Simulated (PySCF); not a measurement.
## Structure elucidation problem

Molecular formula: C$_{6}$H$_{12}$OSi. Simulated spectra:

¹H NMR (400 MHz, computed): δ 6.64 (m, 1H), 6.63 (m, 1H), 6.16 (m, 1H), 4.54 (m, 2H), 4.49 (m, 1H), 3.42 (m, 2H), 1.09 (m, 2H), 0.65 (m, 2H).

¹³C{¹H} NMR (computed): δ 143.7 (CH2), 142.2 (CH), 72.0 (CH2), 16.5 (CH2).

Theory: PBE0/pcSseg-1 with gauge-including orbitals, structure optimised with GFN2-xTB, in PySCF (single conformer, no relativistic terms, in vacuum, one averaged value for each set of equivalent atoms).

Referencing at the same level of theory: TMS for ¹H, ¹³C.

Q: Which of these isomers gave the spectra?
A. C=C(C)[C@@H]1[SiH2][C@H]1OC
B. C=C(C)[Si@@H]1C[C@@H]1OC
C. C=C[SiH]1CCOCC1
D. O=C[C@@H]1CCC[SiH2]C1
E. CC(=O)[C@@H]1C[C@]1(C)[SiH3]

A: C. 

- The formula gives 2 degrees of unsaturation (1 ring in the answer).
- 4 carbon signals for 6 carbons: some carbons are equivalent by symmetry or fast rotation.
- Carbon types of the structure: 1 × CH, 5 × CH2, leaving 1 H on heteroatoms.
- δC 143.7: terminal =CH2 carbon; the olefinic region.
- δC 142.2: alkene CH; an sp2 carbon of a C=C bond.
- δC 72.0: sp3 CH2 bonded to O; deshielded by the electronegative neighbour.
- δH 6.64, 6.16: hydrogen on a terminal =CH2 carbon; a vinylic proton, deshielded by the sp2 carbon and the C=C anisotropy.
- δH 6.63: hydrogen on an alkene CH; a vinylic proton, deshielded by the sp2 carbon and the C=C anisotropy.

The others: C=C(C)[Si@@H]1C[C@@H]1OC would give 6 carbon signals, not 4; C=C(C)[C@@H]1[SiH2][C@H]1OC would give 6 carbon signals, not 4; CC(=O)[C@@H]1C[C@]1(C)[SiH3] would give 6 carbon signals, not 4; O=C[C@@H]1CCC[SiH2]C1 would give 6 carbon signals, not 4.

Shifts are as computed. Against solution values, carbons near 30 ppm lie about +3 ppm off and those near 130 ppm about +5 ppm. Of 1211 compounds with measured shifts, 218 miss one by over three times the rms of a fit or turn the order of signals round; such compounds aren't used in these exercises. Multiplicities follow the n + 1 count of equivalent neighbours, as no J values were calculated; m marks all less simple cases, F and P coupling included.

Time and hardware: 5 timed runs behind this (PBE0/pcSseg-1 NMR shielding; inputs of 20 atoms) took 54 s to 2.2 min of wall time each (median 1.8 min), on one thread of Arm Neoverse N1 or Intel Xeon at 2.5 GHz (where recorded). Some hosts were shared, so the times are rough.
